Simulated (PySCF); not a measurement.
## Lr⁺: ionisation energy

Lr⁺ [Rn] 5f14 7s2 (1S) → Lr²⁺ [Rn] 5f14 7s1 (2S), as a difference of total energies. Computed with PySCF 2.14 in cc-pwCVTZ-X2C, with scalar relativity by spin-free X2C-1e. The calculations carry no spin-orbit coupling.

```json
{"method": "UHF", "ionisation energy (eV)": "13.004"}
{"method": "M06-L", "ionisation energy (eV)": "14.383"}
{"method": "M06-2X", "ionisation energy (eV)": "14.704"}
```

For comparison: 14.54 ± 0.04 eV (theoretical estimate listed by NIST; NIST Atomic Spectra Database, ionization energies).
